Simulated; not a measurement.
The structure below was handed to an optimiser as a first guess. H8O3Si3 (intended: SMILES O[Si](O)([SiH3])O[SiH3]), torsions set: Si4-Si2-O5-Si6 = 60 deg, H7-O1-Si2-Si4 = 180 deg, Si4-Si2-O3-H8 = -120 deg.

```xyz
14

O     -1.0907    -0.8293    -2.2400
Si    -0.1683    -0.2573    -0.9100
O      1.4352     0.0513    -1.4490
Si    -0.1438    -1.8591     0.6580
O     -0.9086     1.1842    -0.3103
Si     0.0030     1.7244     1.0493
H     -1.0692    -0.0893    -2.8978
H      1.5909     1.0069    -1.2411
H     -1.5098    -2.0685     1.1598
H      0.3588    -3.1070     0.0650
H      0.7361    -1.4630     1.7668
H     -0.6162     2.9474     1.5805
H      1.3826     2.0468     0.6527
H     -0.0001     0.7126     2.1160
```
Charge 0, spin multiplicity 1.

Does this structure survive relaxation with PBE0/def2-TZVP, restricted, and what comes out?

After 47 energy evaluations the energy has fallen by 85.2 kJ/mol and the intended bonds are there. The end point (C1): minimum. The set torsions now read -79, -155, -90°.

Final geometry:
Distances (Å): O1–Si2 1.634, O1–H7 0.960, Si2–O3 1.641, Si2–Si4 2.337, Si2–O5 1.635, O3–H8 0.958, Si4–H9 1.488, Si4–H10 1.487, Si4–H11 1.489, O5–Si6 1.638, Si6–H12 1.485, Si6–H13 1.483, Si6–H14 1.486; angles (°): Si2–O1–H7 117.6, O1–Si2–O3 107.1, O1–Si2–Si4 107.1, O1–Si2–O5 112.4, O3–Si2–Si4 113.5, O3–Si2–O5 107.1, Si4–Si2–O5 109.7, Si2–O3–H8 117.1, Si2–Si4–H9 110.7, Si2–Si4–H10 110.8, Si2–Si4–H11 109.5, H9–Si4–H10 108.9, H9–Si4–H11 108.2, H10–Si4–H11 108.6, Si2–O5–Si6 146.5, O5–Si6–H12 110.3, O5–Si6–H13 107.9, O5–Si6–H14 110.4, H12–Si6–H13 109.5, H12–Si6–H14 109.2, H13–Si6–H14 109.5.

Bonds are judged by distance (1.2 times the sum of covalent radii, 1.32 for bridging hydrogen, 1.5 where pieces are held stiffly; atoms across a flat four-ring of two O, N, S or halogen bridges, and doubly bridged s-block atoms, are not joined).
